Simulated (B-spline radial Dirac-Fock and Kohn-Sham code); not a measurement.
**Magnetic form factor of the 4d shell of At⁴¹⁺**

System: At⁴¹⁺ in the configuration [Kr] 4d8.

Input file task.json (cfg lists n, l and occupation; rrms is the nuclear radius in fm):

```json
{"items": [{
  "Z": 85,
  "q": 41,
  "cfg": [[1, 0, 2], [2, 0, 2], [2, 1, 6], [3, 0, 2], [3, 1, 6], [3, 2, 10], [4, 0, 2], [4, 1, 6], [4, 2, 8]],
  "A": 210,
  "rrms": 5.5391,
  "do": ["scatter"],
  "s": [0.0, 0.04, 0.05, 0.07, 0.08, 0.11, 0.13, 0.17, 0.21, 0.27, 0.34, 0.43, 0.54, 0.68, 0.86, 1.09, 1.37, 1.73, 2.19, 2.76, 3.48, 4.4, 5.55],
  "pz": [0, 0.1, 0.14, 0.19, 0.26, 0.37, 0.51, 0.7, 0.97, 1.3, 1.8, 2.6, 3.5, 4.9, 6.8, 9.3, 13.0, 18.0, 25.0, 34.0, 47.0],
  "hv_scatter": [5000, 8047.8, 10000, 17479.3, 20000, 30000, 100000, 500000]
}]}
```

Run with: `python xray_run.py task.json out`

Method: Dirac-Fock orbitals of the configuration average with a finite nucleus. Computed with a radial atomic solver. ⟨j_K⟩ is the integral of the 4d radial density with the spherical Bessel function j_K(4πsr), s = sin θ/λ.

```
s (Å⁻¹)    ⟨j0⟩    ⟨j2⟩    ⟨j4⟩
      0  1.0000  0.0000  0.0000
   0.04  0.9983  0.0007  0.0000
   0.05  0.9973  0.0011  0.0000
   0.07  0.9948  0.0021  0.0000
   0.08  0.9932  0.0027  0.0000
   0.11  0.9872  0.0051  0.0000
   0.13  0.9822  0.0071  0.0000
   0.17  0.9697  0.0120  0.0001
   0.21  0.9541  0.0182  0.0001
   0.27  0.9252  0.0295  0.0003
   0.34  0.8836  0.0455  0.0008
   0.43  0.8197  0.0694  0.0019
   0.54  0.7291  0.1020  0.0046
   0.68  0.6019  0.1444  0.0104
   0.86  0.4354  0.1923  0.0229
   1.09  0.2465  0.2298  0.0465
   1.37  0.0853  0.2304  0.0810
```

Radial moments of the shell: ⟨r²⟩ = 0.1441, ⟨r⁴⟩ = 0.03045, ⟨r⁶⟩ = 0.008508 in powers of bohr.
